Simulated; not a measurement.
Reaction (redistribution): `BNCO` + `FC[SiH]1[SiH2][Se]1` → `OCNBF` + `C[SiH]1[SiH2][Se]1`

Program: an electronic-structure code. Geometries: PBE0-D4/def2-TZVP. ΔE: electronic, gas phase. CCSD(T)/CBS adds triple-zeta CCSD(T) − MP2 to the extrapolated MP2 energy (def2 sets, frozen cores). DFT in def2-TZVPP. B3LYP here is the variant with VWN-RPA as its local correlation; programs differ in this. For Se outer-core shells are correlated without core-valence functions, which leaves a few kJ/mol of doubt a bond. Scalar relativity is left out up to krypton. One conformer a species, not always the lowest.

(1) Is it downhill or uphill in electronic energy at CCSD(T)/CBS, and by how much? (Estimate.)

(2) What do these levels give: r2SCAN-D4, PBE0-D4, B3LYP-D4, ωB97M-V, B2PLYP, B3LYP, HF/def2-TZVPP, MP2/def2-TZVPP, SCS-MP2/def2-TZVPP, CCSD(T)/def2-TZVPP, SCS-MP2/def2-QZVPP, MP2/CBS(def2)? (Best estimate.)

Largest T1 diagnostic among the species: 0.012.

Answers

(1) Computed: Downhill: ΔE = -242.0 kJ/mol.

(2) Computed: r2SCAN-D4 -242.6, PBE0-D4 -238.3, B3LYP-D4 -235.5, ωB97M-V -239.3, B2PLYP -241.2, B3LYP -235.6, HF/def2-TZVPP -246.0, MP2/def2-TZVPP -251.5, SCS-MP2/def2-TZVPP -244.2, CCSD(T)/def2-TZVPP -241.6, SCS-MP2/def2-QZVPP -244.9, MP2/CBS(def2) -251.8 kJ/mol.

From PBE to PBE0 (25 % exact exchange), in def2-TZVPP and without D4, ΔE moves by −8.1 kJ/mol.

Wall times of runs on species here (10 atoms): PBE0-D4/def2-TZVPP single point (4 runs), 1.4 to 4 s each on 2 to 4 threads; B97M-V/def2-TZVPP single point, 9.5 s on 2 threads; MP2/def2-QZVPP single point (4 runs), 11 to 26 s each on 2 to 4 threads; CCSD(T)/def2-TZVPP single point (4 runs), 72 s to 4.1 min each on 2 to 4 threads. They ran on Arm Neoverse V1 or Arm Neoverse V2. The hosts were shared, and the program was a development build.
